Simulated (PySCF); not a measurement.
Al(H)2(Cl)(HOMe) (CH6AlClO), SMILES CO.[AlH2][Cl] (of its parts, which are bonded in the computed structure), neutral, multiplicity 1. Atoms are numbered in the order given.

```xyz
10

Al     1.0569     0.1614     0.3534
H      1.0013     0.6130     1.8806
H      2.2890     0.5522    -0.5756
Cl     0.0595    -1.7045    -0.0363
C     -1.6569     1.4073    -0.0967
O     -0.2705     1.3581    -0.4854
H     -1.7850     2.0228     0.8065
H     -1.9439     0.3688     0.1091
H     -2.2572     1.7991    -0.9291
H      0.0497     2.2141    -0.8062
```

Geometry optimised at r2SCAN-D4/def2-SVP. The structure was generated by enumeration; whether it is a known compound was not checked.

All values below come from ωB97X/def2-TZVP (PySCF).

ESP charges are fitted to the potential on shells at 1.4 to 2.0 van der Waals radii. Atomic charges (e):

| atom | Löwdin | meta-Löwdin | Mulliken | IAO | ESP fit |
|---|---|---|---|---|---|
| Al1 | -0.38 | 0.56 | 0.40 | 0.72 | 0.63 |
| H2 | -0.13 | -0.19 | -0.17 | -0.25 | -0.26 |
| H3 | -0.13 | -0.18 | -0.16 | -0.25 | -0.27 |
| Cl4 | 0.18 | -0.42 | -0.35 | (withheld) | -0.34 |
| C5 | -0.30 | -0.11 | -0.19 | -0.20 | -0.21 |
| O6 | 0.17 | -0.44 | -0.35 | (withheld) | -0.46 |
| H7 | 0.12 | 0.13 | 0.15 | (withheld) | 0.14 |
| H8 | 0.13 | 0.16 | 0.16 | (withheld) | 0.16 |
| H9 | 0.12 | 0.13 | 0.14 | (withheld) | 0.15 |
| H10 | 0.22 | 0.38 | 0.36 | 0.39 | 0.46 |

Task: What belongs in the gaps? (An estimate is asked for; the answer gives what the named calculation found.)

Result: 
- Cl4, IAO: -0.44
- O6, IAO: -0.47
- H7, IAO: 0.16
- H8, IAO: 0.18
- H9, IAO: 0.16
